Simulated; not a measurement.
The numbers below are computed, except where a source is named.
All-electron atom: neutral radium in [Hg] 6p5 7s2 6d1 (not the ground configuration). Level of theory: scalar-relativistic Kohn-Sham, PBEsol, spin-unpolarised, spherical densities, finite nucleus; Fermi nuclear charge, rms radius 5.7211 fm (a radial shooting solver on a logarithmic mesh with Libxc functionals).

Normalised radial functions P(r) = r R(r), r in bohr:

r,5p,5d
0.001078,0.0048,0.0000
0.001266,0.0062,0.0000
0.001497,0.0081,0.0001
0.001757,0.0105,0.0001
0.002062,0.0136,0.0001
0.002419,0.0176,0.0002
0.002839,0.0227,0.0003
0.003332,0.0292,0.0005
0.00391,0.0374,0.0007
0.004588,0.0479,0.0011
0.005385,0.0610,0.0017
0.006319,0.0773,0.0025
0.007475,0.0986,0.0039
0.008772,0.1231,0.0059
0.01029,0.1523,0.0089
0.01208,0.1860,0.0133
0.01418,0.2238,0.0197
0.01664,0.2642,0.0290
0.01952,0.3045,0.0423
0.02291,0.3407,0.0607
0.02688,0.3665,0.0859
0.03155,0.3741,0.1192
0.03702,0.3543,0.1618
0.0438,0.2942,0.2165
0.05139,0.1933,0.2762
0.06031,0.0500,0.3385
0.07078,-0.1245,0.3944
0.08306,-0.3050,0.4308
0.09747,-0.4526,0.4307
0.1144,-0.5202,0.3769
0.1342,-0.4657,0.2570
0.1575,-0.2710,0.0716
0.1848,0.0388,-0.1594
0.2187,0.4046,-0.4038
0.2566,0.6730,-0.5759
0.3011,0.7479,-0.6266
0.3534,0.5660,-0.5161
0.4147,0.1496,-0.2449
0.4866,-0.3921,0.1401
0.5711,-0.9017,0.5558
0.6702,-1.2356,0.9073
0.7865,-1.3198,1.1180
0.9229,-1.1735,1.1550
1.083,-0.8884,1.0373
1.281,-0.5617,0.8098
1.503,-0.3090,0.5654
1.764,-0.1438,0.3491
2.07,-0.0557,0.1888
2.43,-0.0175,0.0883
2.851,-0.0044,0.0351
3.346,-0.0008,0.0117
3.927,-0.0001,0.0031
4.608,0.0000,0.0007
5.407,0.0000,0.0001
6.397,0.0000,0.0000
7.507,0.0000,0.0000
8.809,0.0000,0.0000
10.34,0.0000,0.0000
12.13,0.0000,0.0000
14.24,0.0000,0.0000

5p: eigenvalue -162.80 eV, 3 radial nodes at r = 0.0633, 0.182, 0.434 bohr, <r> = 0.825 bohr, 90 % of the charge inside 1.18 bohr. 5d: eigenvalue -72.339 eV, 2 radial nodes at r = 0.166, 0.461 bohr, <r> = 0.994 bohr, 90 % of the charge inside 1.46 bohr.

The run behind this needed 0.22 s on one thread (processor not recorded).
